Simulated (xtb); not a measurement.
Al(Et)(OH)(OMe) (C3H9AlO2), SMILES [Al]([OH])([O]C)[CH2]C. All values are semi-empirical tight-binding results from xtb (GFN2-xTB unless named), good for trends rather than for accurate numbers. Geometry: GFN2-xTB. The values are those of a single conformer.

Optimised geometry:

Bonded distances (Å): Al1–C2 2.013, Al1–O9 1.645, Al1–O11 1.654, C2–C3 1.526, C2–H4 1.094, C2–H5 1.094, C3–H6 1.088, C3–H7 1.088, C3–H8 1.091, O9–H10 0.945, O11–C12 1.394, C12–H13 1.094, C12–H14 1.094, C12–H15 1.094. Angles (°): C2–Al1–O9 119.1, C2–Al1–O11 115.3, O9–Al1–O11 125.5, Al1–C2–C3 114.2, Al1–C2–H4 108.7, Al1–C2–H5 108.8, C3–C2–H4 109.7, C3–C2–H5 109.7, H4–C2–H5 105.3, C2–C3–H6 110.9, C2–C3–H7 110.8, C2–C3–H8 110.8, H6–C3–H7 107.8, H6–C3–H8 108.3, H7–C3–H8 108.3, Al1–O9–H10 178.1, Al1–O11–C12 179.6, O11–C12–H13 110.0, O11–C12–H14 110.4, O11–C12–H15 110.0, H13–C12–H14 108.8, H13–C12–H15 108.8, H14–C12–H15 108.8.

For metal compounds this method's bond lengths and energies can be far off.

```json
{
  "orbital_gap": "4.20 eV",
  "zero_point_energy": "73.5 kcal/mol",
  "G − E(el) at 298.15 K (modified RRHO)": "51.3 kcal/mol"
}
```

Computed atomic charges and the Wiberg bond orders between heavy atoms:
charges (e) Al1 0.37, C2 -0.13, C3 -0.10, H4 0.05, H5 0.05, H6 0.04, H7 0.04, H8 0.03, O9 -0.47, H10 0.31, O11 -0.35, C12 0.05, H13 0.04, H14 0.04, H15 0.04. Bond orders Al1–C2 0.98, C2–C3 1.01, Al1–O9 1.35, Al1–O11 1.30, O11–C12 0.98.
